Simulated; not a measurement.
Gas-phase electronic energies from the program, PBE0-D4/def2-TZVP geometries. CCSD(T)/CBS is the MP2 limit (def2-TZVPP, def2-QZVPP) plus CCSD(T) − MP2 in def2-TZVPP, frozen cores. Functionals use def2-TZVPP. B3LYP here is the variant with VWN-RPA as its local correlation; programs differ in this. Elements past krypton have def2 core potentials. For In, Sn outer-core shells are correlated without core-valence functions, which leaves a few kJ/mol of doubt a bond. Each species was taken in one conformer, which may not be the lowest.

Consider the substitution at a C–O bond: `CC(C)[O][Sn][Cl]` + `C[O][In]([OH])[OH]` → `C[O][In]([OH])[O]C(C)C` + `[OH][Sn][Cl]`.

Q: Is it downhill or uphill in electronic energy at CCSD(T)/CBS, and by how much? (Estimate.)

A: Computed: Uphill: ΔE = +1.0 kcal/mol.

Q: What do these levels give: B3LYP-D4, r2SCAN, PBE0, B3LYP, SCS-MP2/def2-TZVPP, MP2/def2-QZVPP? (Estimate.)

A: Computed: B3LYP-D4 2.5, r2SCAN 0.5, PBE0 1.2, B3LYP 1.8, SCS-MP2/def2-TZVPP 1.7, MP2/def2-QZVPP 1.6 kcal/mol.

Largest T1 diagnostic among the species: 0.017.

The D4 term adds +0.7 kcal/mol with B3LYP and +0.4 kcal/mol with PBE0; it sums over pairs of atoms, weighted by their polarisabilities, and B3LYP, whose exchange is more repulsive, gets the larger term.

Wall times of runs on species here (4 to 19 atoms): PBE0-D4/def2-TZVPP single point (4 runs), 0.75 to 23 s each on 2 to 4 threads, plus one NVIDIA H100 GPU for 2 of the runs; CCSD(T)/def2-QZVPP single point, 78 s on 4 threads. They ran on AMD EPYC 7R13 or Arm Neoverse V2 (where recorded). Some hosts and some GPUs were shared with other jobs. The program was a development build.
